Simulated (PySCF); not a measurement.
PySCF job for C₃H₇BFN, SMILES FB1CCCN1, PBE/def2-TZVP. Geometry: PBE0-D3(BJ)/def2-SVP. This is a generated structure with no PubChem entry under its InChIKey; it may be hypothetical. Other conformers were not sampled.

```python
import numpy as np
from pyscf import gto, scf, dft, lo
from pyscf.data import radii
from pyscf.prop.polarizability import rks as pol

mol = gto.M(
    atom='''
    F     1.65601110    1.06528729    0.96245642
    B     0.64314250    0.43717593    0.35656439
    C    -0.60823895    1.08111638   -0.36179669
    C    -1.51734899   -0.14848653   -0.51984378
    C    -0.58458139   -1.36972663   -0.55358417
    N     0.56508198   -0.95472393    0.22938858
    H    -1.08637850    1.91476801    0.17313502
    H    -0.28724208    1.47986989   -1.34216297
    H    -2.17599426   -0.11405966   -1.40105777
    H    -2.16955963   -0.22864685    0.36513945
    H    -0.29285059   -1.61750233   -1.59307920
    H    -1.06838269   -2.26865334   -0.13573792
    H     1.26603729   -1.63359276    0.49446165
    ''',
    basis='def2-TZVP',
    charge=0,
    spin=0,
    max_memory=1600,
    verbose=4,
)
mf = dft.RKS(mol, xc='pbe').density_fit(auxbasis='def2-universal-jkfit')
mf.grids.level = 3
mf.conv_tol = 1e-10
mf.max_cycle = 100
mf.kernel()
mf.analyze()

# [left out here: the lines that compute and print the populations, bond orders and multipoles]
```

It prints:

```
[...]
MO #196 energy= 4.49096146646347   occ= 0
MO #197 energy= 4.54713678922455   occ= 0
MO #198 energy= 4.55846179850978   occ= 0
MO #199 energy= 4.64650159087334   occ= 0
MO #200 energy= 4.65583053303551   occ= 0
MO #201 energy= 4.75120461342229   occ= 0
MO #202 energy= 4.82434560509422   occ= 0
MO #203 energy= 4.87615233249958   occ= 0
MO #204 energy= 4.97804365469892   occ= 0
MO #205 energy= 5.01675275772449   occ= 0
MO #206 energy= 5.17910875372802   occ= 0
MO #207 energy= 5.25769786021352   occ= 0
MO #208 energy= 5.30986012833058   occ= 0
MO #209 energy= 5.33875392322386   occ= 0
MO #210 energy= 5.67473279137483   occ= 0
MO #211 energy= 6.7579725868699    occ= 0
MO #212 energy= 6.75853784542599   occ= 0
MO #213 energy= 6.90677327835891   occ= 0
MO #214 energy= 6.93016575142362   occ= 0
MO #215 energy= 7.03171306779763   occ= 0
MO #216 energy= 7.12687894785668   occ= 0
MO #217 energy= 7.308563983742     occ= 0
MO #218 energy= 8.2377271279256    occ= 0
MO #219 energy= 8.29171443488795   occ= 0
MO #220 energy= 8.64188042842673   occ= 0
MO #221 energy= 8.77253424688286   occ= 0
MO #222 energy= 8.87383547266262   occ= 0
MO #223 energy= 15.6089059277362   occ= 0
MO #224 energy= 22.1372870954059   occ= 0
MO #225 energy= 22.1776022783343   occ= 0
MO #226 energy= 22.1940370430268   occ= 0
MO #227 energy= 31.8901464228317   occ= 0
MO #228 energy= 56.7635152388534   occ= 0
 ** Mulliken pop on meta-lowdin orthogonal AOs  **
 ** Mulliken pop  **
pop of  0 F 1s            1.99995
pop of  0 F 2s            1.76992
pop of  0 F 3s            0.00299
pop of  0 F 4s            0.00080
pop of  0 F 5s            0.00001
pop of  0 F 2px           1.79408
pop of  0 F 2py           1.87970
pop of  0 F 2pz           1.82797
pop of  0 F 3px           0.00124
pop of  0 F 3py           0.00293
pop of  0 F 3pz           0.00123
pop of  0 F 4px           0.00016
pop of  0 F 4py           0.00012
pop of  0 F 4pz           0.00013
pop of  0 F 3dxy          0.00210
pop of  0 F 3dyz          0.00095
pop of  0 F 3dz^2         0.00081
pop of  0 F 3dxz          0.00194
pop of  0 F 3dx2-y2       0.00118
pop of  0 F 4dxy          0.00032
pop of  0 F 4dyz          0.00013
pop of  0 F 4dz^2         0.00009
pop of  0 F 4dxz          0.00030
pop of  0 F 4dx2-y2       0.00013
pop of  0 F 4f-3          0.00010
pop of  0 F 4f-2          0.00011
pop of  0 F 4f-1          0.00001
pop of  0 F 4f+0          0.00005
pop of  0 F 4f+1          0.00003
pop of  0 F 4f+2          0.00004
pop of  0 F 4f+3          0.00003
pop of  1 B 1s            1.99954
pop of  1 B 2s            0.71092
pop of  1 B 3s            0.00685
pop of  1 B 4s            0.00030
pop of  1 B 5s            0.00069
pop of  1 B 2px           0.61848
pop of  1 B 2py           0.70235
pop of  1 B 2pz           0.55082
pop of  1 B 3px           0.01198
pop of  1 B 3py           0.01261
pop of  1 B 3pz           0.00575
pop of  1 B 4px           0.00091
pop of  1 B 4py           0.00132
pop of  1 B 4pz           0.00054
pop of  1 B 3dxy          0.00208
pop of  1 B 3dyz          0.00412
pop of  1 B 3dz^2         0.00180
pop of  1 B 3dxz          0.00124
pop of  1 B 3dx2-y2       0.00235
pop of  1 B 4dxy          0.00074
pop of  1 B 4dyz          0.00039
pop of  1 B 4dz^2         0.00029
pop of  1 B 4dxz          0.00043
pop of  1 B 4dx2-y2       0.00068
pop of  1 B 4f-3          0.00026
pop of  1 B 4f-2          0.00043
pop of  1 B 4f-1          0.00026
pop of  1 B 4f+0          0.00045
pop of  1 B 4f+1          0.00051
pop of  1 B 4f+2          0.00040
pop of  1 B 4f+3          0.00022
pop of  2 C 1s            1.99985
pop of  2 C 2s            1.01541
pop of  2 C 3s            0.00184
pop of  2 C 4s            0.00098
pop of  2 C 5s            0.00005
pop of  2 C 2px           1.12347
pop of  2 C 2py           1.06196
pop of  2 C 2pz           1.13278
pop of  2 C 3px           0.00156
pop of  2 C 3py           0.00251
pop of  2 C 3pz           0.00154
pop of  2 C 4px           0.00055
pop of  2 C 4py           0.00046
pop of  2 C 4pz           0.00037
pop of  2 C 3dxy          0.00075
pop of  2 C 3dyz          0.00052
pop of  2 C 3dz^2         0.00055
pop of  2 C 3dxz          0.00066
pop of  2 C 3dx2-y2       0.00043
pop of  2 C 4dxy          0.00029
pop of  2 C 4dyz          0.00032
pop of  2 C 4dz^2         0.00019
pop of  2 C 4dxz          0.00021
pop of  2 C 4dx2-y2       0.00017
pop of  2 C 4f-3          0.00011
pop of  2 C 4f-2          0.00060
pop of  2 C 4f-1          0.00033
pop of  2 C 4f+0          0.00028
pop of  2 C 4f+1          0.00016
pop of  2 C 4f+2          0.00004
pop of  2 C 4f+3          0.00031
pop of  3 C 1s            1.99985
pop of  3 C 2s            1.01324
pop of  3 C 3s            0.00200
pop of  3 C 4s            0.00045
pop of  3 C 5s            0.00001
pop of  3 C 2px           1.05128
pop of  3 C 2py           0.99006
pop of  3 C 2pz           1.12506
pop of  3 C 3px           0.00260
pop of  3 C 3py           0.00221
pop of  3 C 3pz           0.00192
pop of  3 C 4px           0.00035
pop of  3 C 4py           0.00035
pop of  3 C 4pz           0.00032
pop of  3 C 3dxy          0.00098
pop of  3 C 3dyz          0.00027
pop of  3 C 3dz^2         0.00133
pop of  3 C 3dxz          0.00087
pop of  3 C 3dx2-y2       0.00037
pop of  3 C 4dxy          0.00015
pop of  3 C 4dyz          0.00012
pop of  3 C 4dz^2         0.00022
pop of  3 C 4dxz          0.00043
pop of  3 C 4dx2-y2       0.00027
pop of  3 C 4f-3          0.00002
pop of  3 C 4f-2          0.00004
pop of  3 C 4f-1          0.00002
pop of  3 C 4f+0          0.00002
pop of  3 C 4f+1          0.00107
pop of  3 C 4f+2          0.00010
pop of  3 C 4f+3          0.00041
pop of  4 C 1s            1.99985
pop of  4 C 2s            1.00950
pop of  4 C 3s            0.00227
pop of  4 C 4s            0.00050
pop of  4 C 5s            0.00003
pop of  4 C 2px           0.94546
pop of  4 C 2py           1.07090
pop of  4 C 2pz           1.05730
pop of  4 C 3px           0.00323
pop of  4 C 3py           0.00265
pop of  4 C 3pz           0.00299
pop of  4 C 4px           0.00040
pop of  4 C 4py           0.00042
pop of  4 C 4pz           0.00032
pop of  4 C 3dxy          0.00097
pop of  4 C 3dyz          0.00070
pop of  4 C 3dz^2         0.00223
pop of  4 C 3dxz          0.00188
pop of  4 C 3dx2-y2       0.00105
pop of  4 C 4dxy          0.00026
pop of  4 C 4dyz          0.00017
pop of  4 C 4dz^2         0.00010
pop of  4 C 4dxz          0.00018
pop of  4 C 4dx2-y2       0.00025
pop of  4 C 4f-3          0.00006
pop of  4 C 4f-2          0.00026
pop of  4 C 4f-1          0.00016
pop of  4 C 4f+0          0.00050
pop of  4 C 4f+1          0.00026
pop of  4 C 4f+2          0.00004
pop of  4 C 4f+3          0.00039
pop of  5 N 1s            1.99989
pop of  5 N 2s            1.22923
pop of  5 N 3s            0.00214
pop of  5 N 4s            0.00086
pop of  5 N 5s            0.00003
pop of  5 N 2px           1.27501
pop of  5 N 2py           1.30715
pop of  5 N 2pz           1.48209
pop of  5 N 3px           0.00419
pop of  5 N 3py           0.00148
pop of  5 N 3pz           0.00903
pop of  5 N 4px           0.00054
pop of  5 N 4py           0.00042
pop of  5 N 4pz           0.00026
pop of  5 N 3dxy          0.00079
pop of  5 N 3dyz          0.00019
pop of  5 N 3dz^2         0.00136
pop of  5 N 3dxz          0.00137
pop of  5 N 3dx2-y2       0.00078
pop of  5 N 4dxy          0.00016
pop of  5 N 4dyz          0.00009
pop of  5 N 4dz^2         0.00014
pop of  5 N 4dxz          0.00016
pop of  5 N 4dx2-y2       0.00011
pop of  5 N 4f-3          0.00056
pop of  5 N 4f-2          0.00027
pop of  5 N 4f-1          0.00028
pop of  5 N 4f+0          0.00030
pop of  5 N 4f+1          0.00025
pop of  5 N 4f+2          0.00019
pop of  5 N 4f+3          0.00022
pop of  6 H 1s            0.87069
pop of  6 H 2s            0.00380
pop of  6 H 3s            0.00233
pop of  6 H 2px           0.00017
pop of  6 H 2py           0.00034
pop of  6 H 2pz           0.00019
pop of  7 H 1s            0.87104
pop of  7 H 2s            0.00375
pop of  7 H 3s            0.00230
pop of  7 H 2px           0.00017
pop of  7 H 2py           0.00016
pop of  7 H 2pz           0.00043
pop of  8 H 1s            0.88411
pop of  8 H 2s            0.00358
pop of  8 H 3s            0.00235
pop of  8 H 2px           0.00028
pop of  8 H 2py           0.00014
pop of  8 H 2pz           0.00037
pop of  9 H 1s            0.88444
pop of  9 H 2s            0.00353
pop of  9 H 3s            0.00240
pop of  9 H 2px           0.00028
pop of  9 H 2py           0.00013
pop of  9 H 2pz           0.00037
pop of  10 H 1s           0.89732
pop of  10 H 2s           0.00364
pop of  10 H 3s           0.00256
pop of  10 H 2px          0.00035
pop of  10 H 2py          0.00010
pop of  10 H 2pz          0.00058
pop of  11 H 1s           0.88561
pop of  11 H 2s           0.00374
pop of  11 H 3s           0.00253
pop of  11 H 2px          0.00028
pop of  11 H 2py          0.00048
pop of  11 H 2pz          0.00015
pop of  12 H 1s           0.75327
pop of  12 H 2s           0.00582
pop of  12 H 3s           0.00439
pop of  12 H 2px          0.00066
pop of  12 H 2py          0.00032
pop of  12 H 2pz          0.00106
 [note: PySCF takes these on meta-Lowdin orbitals]
 ** Mulliken atomic charges  **
charge of    0F =     -0.28957
charge of    1B =      0.36025
charge of    2C =     -0.34924
charge of    3C =     -0.19640
charge of    4C =     -0.10527
charge of    5N =     -0.31955
charge of    6H =      0.12247
charge of    7H =      0.12214
charge of    8H =      0.10917
charge of    9H =      0.10885
charge of   10H =      0.09544
charge of   11H =      0.10721
charge of   12H =      0.23449
Dipole moment(X, Y, Z, Debye): -0.85851, -1.67728, -0.75526
Mulliken charges [-0.2417  0.3108 -0.3206 -0.179  -0.0754 -0.2922  0.1111  0.1032  0.0984
  0.0933  0.0881  0.1004  0.2035] spin [0. 0. 0. 0. 0. 0. 0. 0. 0. 0. 0. 0. 0.]
lowdin charges [ 0.3248 -0.8556 -0.2027 -0.2371 -0.2613  0.2021  0.1526  0.1636  0.1322
  0.1428  0.1259  0.126   0.1867] spin [0. 0. 0. 0. 0. 0. 0. 0. 0. 0. 0. 0. 0.]
meta_lowdin charges [-0.2896  0.3603 -0.3492 -0.1964 -0.1053 -0.3196  0.1225  0.1221  0.1092
  0.1089  0.0954  0.1072  0.2345] spin [0. 0. 0. 0. 0. 0. 0. 0. 0. 0. 0. 0. 0.]
IAO charges [-0.3104  0.4654 -0.4454 -0.2541 -0.1504 -0.4137  0.1521  0.1516  0.1387
  0.1382  0.1231  0.1365  0.2686] spin [0. 0. 0. 0. 0. 0. 0. 0. 0. 0. 0. 0. 0.]
bond order F1-B2: Mayer 1.205, Wiberg (Lowdin) 2.050
bond order B2-C3: Mayer 1.014, Wiberg (Lowdin) 1.176
bond order B2-C4: Mayer 0.012, Wiberg (Lowdin) 0.238
bond order C3-C4: Mayer 1.022, Wiberg (Lowdin) 1.172
bond order B2-C5: Mayer 0.024, Wiberg (Lowdin) 0.277
bond order C3-C5: Mayer -0.014, Wiberg (Lowdin) 0.149
bond order C4-C5: Mayer 1.041, Wiberg (Lowdin) 1.191
bond order F1-N6: Mayer 0.002, Wiberg (Lowdin) 0.101
bond order B2-N6: Mayer 1.357, Wiberg (Lowdin) 1.676
bond order C3-N6: Mayer -0.010, Wiberg (Lowdin) 0.148
bond order C4-N6: Mayer -0.011, Wiberg (Lowdin) 0.129
bond order C5-N6: Mayer 0.983, Wiberg (Lowdin) 1.245
bond order B2-H7: Mayer 0.014, Wiberg (Lowdin) 0.104
bond order C3-H7: Mayer 0.945, Wiberg (Lowdin) 0.826
bond order B2-H8: Mayer 0.028, Wiberg (Lowdin) 0.122
bond order C3-H8: Mayer 0.923, Wiberg (Lowdin) 0.803
bond order C4-H9: Mayer 0.952, Wiberg (Lowdin) 0.859
bond order C4-H10: Mayer 0.947, Wiberg (Lowdin) 0.842
bond order C5-H11: Mayer 0.940, Wiberg (Lowdin) 0.866
bond order C5-H12: Mayer 0.954, Wiberg (Lowdin) 0.873
bond order B2-H13: Mayer 0.015, Wiberg (Lowdin) 0.118
bond order N6-H13: Mayer 0.918, Wiberg (Lowdin) 0.855
dipole / D [-0.8585 -1.6773 -0.7553] traceless quadrupole (Buckingham) / D A [[-1.6386 -4.2679 -1.7641]
 [-4.2679  2.1297 -1.8233]
 [-1.7641 -1.8233 -0.4911]]
ESP charges [-0.3009  0.4832 -0.2413 -0.0572  0.0203 -0.523   0.0615  0.075   0.0298
  0.0541  0.0476  0.0414  0.3096]
Isotropic polarizability 55.8215660892
Polarizability anisotropy 11.0469380817
 [note: in bohr^3; PySCF takes this from the diagonal elements only, so it depends on the orientation. The off-diagonal elements here (xy 1.15, xz 4.72, yz 2.05) make the rotation-invariant anisotropy larger]
```

The run converged.
